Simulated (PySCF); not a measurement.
Predicted microwave data (PBE0/pcSseg-1 in PySCF (dipole) on a GFN2-xTB geometry, gas phase) for one isomer of C4H11F3OSi2:

| Property | Result |
| --- | --- |
| Rotational constants | A = 1004, B = 811.4, C = 618.6 MHz |
| Dipole components | \|μa\| = 3.09 D, \|μb\| = 2.08 D, \|μc\| = 1.70 D |
| Inertial defect | -309.28 u·Å² |
| κ | 0.00 |

Question: Which structure is it? (One computed conformer of each.)
A. `[CH3:1][Si:2]([CH3:3])([CH3:4])[O:5][SiH2:6][C:7]([F:8])([F:9])[F:10]` with Si2–O5–Si6–C7 3°
B. `[F:1][C:2]([F:3])([F:4])[CH2:5][CH2:6][SiH2:7][O:8][CH2:9][SiH3:10]` with C2–C5–C6–Si7 -59°, C5–C6–Si7–O8 -160°, C6–Si7–O8–C9 -178°, Si7–O8–C9–Si10 170°
C. `[F:1][C:2]([F:3])([F:4])[CH2:5][CH2:6][O:7][SiH2:8][CH2:9][SiH3:10]` with C2–C5–C6–O7 180°, C5–C6–O7–Si8 180°, C6–O7–Si8–C9 180°, O7–Si8–C9–Si10 180°
D. `[CH3:1][C:2]([CH3:3])([O:4][SiH2:5][SiH3:6])[C:7]([F:8])([F:9])[F:10]` with C1–C2–O4–Si5 -160°, C2–O4–Si5–Si6 -173°
E. `[CH3:1][O:2][CH2:3][C:4]([SiH3:5])([SiH3:6])[C:7]([F:8])([F:9])[F:10]` with C1–O2–C3–C4 173°, O2–C3–C4–Si5 -26°
F. `[CH3:1][O:2][Si@@H:3]([C@H:4]([CH3:5])[SiH3:6])[C:7]([F:8])([F:9])[F:10]` with C1–O2–Si3–C4 61°, O2–Si3–C4–C5 -179°

Answer: F. It is CO[Si@@H]([C@H](C)[SiH3])C(F)(F)F, an asymmetric top, point group C1. The candidates at the same level (rigid rotor, commonest isotopes):

```json
{"SMILES": "FC(F)(F)CCO[SiH2]C[SiH3]", "A (MHz)": "3684", "B (MHz)": "246.2", "C (MHz)": "242.8", "μa (D)": "1.64", "μb (D)": "0.49", "μc (D)": "0.00", "Δ (u·Å²)": "-108.48", "point group": "Cs", "rotor": "near-prolate asymmetric top"}
{"SMILES": "CC(C)(O[SiH2][SiH3])C(F)(F)F", "A (MHz)": "1733", "B (MHz)": "560.9", "C (MHz)": "522.7", "μa (D)": "0.07", "μb (D)": "1.56", "μc (D)": "0.72", "Δ (u·Å²)": "-225.66", "point group": "C1", "rotor": "near-prolate asymmetric top"}
{"SMILES": "FC(F)(F)CC[SiH2]OC[SiH3]", "A (MHz)": "3128", "B (MHz)": "311.1", "C (MHz)": "303.9", "μa (D)": "1.57", "μb (D)": "0.51", "μc (D)": "1.09", "Δ (u·Å²)": "-122.95", "point group": "C1", "rotor": "near-prolate asymmetric top"}
{"SMILES": "C[Si](C)(C)O[SiH2]C(F)(F)F", "A (MHz)": "1619", "B (MHz)": "547.0", "C (MHz)": "519.8", "μa (D)": "2.35", "μb (D)": "1.06", "μc (D)": "0.00", "Δ (u·Å²)": "-263.87", "point group": "Cs", "rotor": "near-prolate asymmetric top"}
{"SMILES": "CO[Si@@H]([C@H](C)[SiH3])C(F)(F)F", "A (MHz)": "1004", "B (MHz)": "811.4", "C (MHz)": "618.6", "μa (D)": "3.09", "μb (D)": "2.08", "μc (D)": "1.70", "Δ (u·Å²)": "-309.28", "point group": "C1", "rotor": "asymmetric top"}
{"SMILES": "COCC([SiH3])([SiH3])C(F)(F)F", "A (MHz)": "1167", "B (MHz)": "787.2", "C (MHz)": "712.7", "μa (D)": "2.51", "μb (D)": "1.69", "μc (D)": "1.71", "Δ (u·Å²)": "-366.02", "point group": "C1", "rotor": "asymmetric top"}
```

`COCC([SiH3])([SiH3])C(F)(F)F` has A 16 % too high; `FC(F)(F)CCO[SiH2]C[SiH3]` has A 267 % too high; `FC(F)(F)CC[SiH2]OC[SiH3]` has A 212 % too high; `C[Si](C)(C)O[SiH2]C(F)(F)F` has A 61 % too high; `CC(C)(O[SiH2][SiH3])C(F)(F)F` has A 73 % too high. No structure here is proved a minimum.

Time and hardware: 6 timed runs behind this (PBE0/pcSseg-1 NMR shielding; inputs of 21 atoms) took 58 to 89 s of wall time each (median 77 s), on one thread of various AMD EPYC, Arm Neoverse and Intel Xeon processors. The hosts were shared with other jobs, which can slow a run.
